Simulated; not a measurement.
The gradient vanishes at this geometry of [hydrogen telluride]+.

```xyz
3

Te    -0.0022     0.7747     0.0000
H     -1.1701    -0.3907     0.0000
H      1.1723    -0.3840     0.0000
```
Charge +1, spin multiplicity 2.

Problem. Is this stationary point a minimum or a saddle point for frozen-core MP2/def2-TZVP with def2 ECPs, unrestricted? Give the evidence from the Hessian.

Solution. Minimum. Vibrational wavenumbers (cm⁻¹): 912, 2210, 2220. At this point <S²> of the reference = 0.77. Spin–orbit coupling is left out, which matters for heavy atoms.
